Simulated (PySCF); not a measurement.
**Substituent effects on chemical shifts**

Parent skeleton `[PH2:1][Si:2]1([PH2:3])[CH2:4][CH2:5][CH2:6]1`; one hydrogen on atom 4 is replaced by X. Hydrogens on one atom are averaged.

Computed data (PySCF 2.14.0 with density-fitted response routines): geometry: GFN2-xTB, shielding tensors at PBE0/pcSseg-1 (GIAO). No relativistic terms, a single conformation, no solvent model, fast rotation and ring inversion assumed for equivalent nuclei.

References, each an isolated molecule treated in the same way: $^{31}$P (σref 318.38) vs H3PO4; TMS for $^{29}$Si (σref 349.16), $^{13}$C (σref 186.93), $^{1}$H (σref 31.72).

Parent (X = H): P1 -274.3, Si2 26.9, P3 -274.3, C4 25.8, C5 19.3, C6 25.8, H(P1) 1.38, H(P3) 1.38, H(C4) 1.77 ppm. Effects are Δδ = δ(X) − δ(H), positive for deshielding.

Known members:
```
    X     P1    Si2     P3     C4    C5    C6  H(P1)  H(P3)  H(C4)
CH2CN  +18.0   +1.5  -17.9  +12.6  +8.6  -9.5  +0.41  +0.10  +0.27
 NMe2   -1.1  -11.3  +19.7  +45.2  +9.8  -9.4  -0.07  +0.48  +1.51
CHCl2   +9.1   +1.5   +3.3  +21.2  +4.8  +1.0  +0.17  +0.09  +0.52
NHCH3  -42.7   -5.2  -13.1  +34.8  +8.7  -9.3  +0.36  +0.00  +1.04
```

Four more derivatives gave (Δδ, ppm):
```
compound     P1   Si2     P3     C4     C5     C6  H(P1)  H(P3)  H(C4)
       1  -17.4  +2.0   -3.2  +10.5  +10.5   -4.4  -0.16  -0.06  +0.20
       2  -14.3  -0.1  -24.1  +71.6  +12.9  -12.9  -0.03  +0.20  +3.48
       3   -6.6  +1.4  -25.9  +43.7  +10.5   -5.6  +0.01  +0.34  +2.01
       4  -19.3  -2.5  +11.3  +13.0  +14.0   -7.2  -0.18  +0.02  -0.02
```

Q: Their substituents are CH2SiH3, CH3, F, N=CH2. Which is which?

A: 1: X = CH3 (C[C@H]1CC[Si]1(P)P); 2: X = F (F[C@@H]1CC[Si]1(P)P); 3: X = N=CH2 (C=N[C@@H]1CC[Si]1(P)P); 4: X = CH2SiH3 ([SiH3]C[C@H]1CC[Si]1(P)P).

Experimental scales use liquid or dissolved standards, which lie at an offset from isolated H3PO4.

Run times: 9 timed runs behind this (PBE0/pcSseg-1 NMR shielding; inputs of 16 to 24 atoms) took 46 s to 2.1 min of wall time each (median 99 s), on one thread of Arm Neoverse N1. The hosts were shared with other jobs.
